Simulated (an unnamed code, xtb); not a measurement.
One start relaxed at several levels (xtb for GFN2-xTB, else the unnamed code in def2-TZVP; the unnamed code runs restricted): Ge(CH3)4, start shape: trigonal monopyramidal.

```xyz
17

Ge    -0.1623    -0.3440    -0.3621
C      0.4431     0.9392     0.9886
H      0.6097     0.4216     1.9333
H      1.3733     1.4021     0.6595
H     -0.3166     1.7087     1.1256
C     -0.2657     1.0972    -1.6848
H      0.0326     2.0379    -1.2222
H      0.4013     0.8750    -2.5179
H     -1.2886     1.1816    -2.0518
C     -1.7216    -0.7723     0.7437
H     -2.3287    -1.5249     0.2406
H     -1.3893    -1.1589     1.7071
H     -2.3156     0.1283     0.8994
C      1.5004    -1.3568    -0.1450
H      1.4917    -2.2180    -0.8131
H      2.3498    -0.7182    -0.3874
H      1.5862    -1.6987     0.8864
```
Charge 0, spin multiplicity 1.

Saddle points are followed down their imaginary modes. Bonds are judged by distance (1.2 times the sum of covalent radii, 1.32 for bridging hydrogen, 1.5 where pieces are held stiffly; atoms across a flat four-ring of two O, N, S or halogen bridges, and doubly bridged s-block atoms, are not joined).

| level | first stationary point | lowering from it (kcal/mol) | final structure | point group | C–Ge bonds (Å) | C–H bonds (Å) | lowest mode (cm⁻¹) | rough cost (core-s, shared machine) |
|---|---|---|---|---|---|---|---|---|
| GFN2-xTB | first-order saddle, 103i cm⁻¹ | 0.6 | same bonds, tetrahedral | Td | 1.987 | 1.086 | 91 | - |
| PBE | first-order saddle, 120i cm⁻¹ | 0.9 | same bonds, tetrahedral | Td | 1.976 to 1.977 | 1.099 | 112 | 1000 |
| PBE0 | [?] | [?] | same bonds, tetrahedral | Td | [?] | [?] | [?] | 2000 |

### Question
Estimate the withheld PBE0 entries.

### Answer

- PBE0, first stationary point: first-order saddle, 125i cm⁻¹
- PBE0, C–Ge bonds (Å): 1.961
- PBE0, C–H bonds (Å): 1.092
- PBE0, lowest mode (cm⁻¹): 116
- PBE0, lowering from it (kcal/mol): 0.9
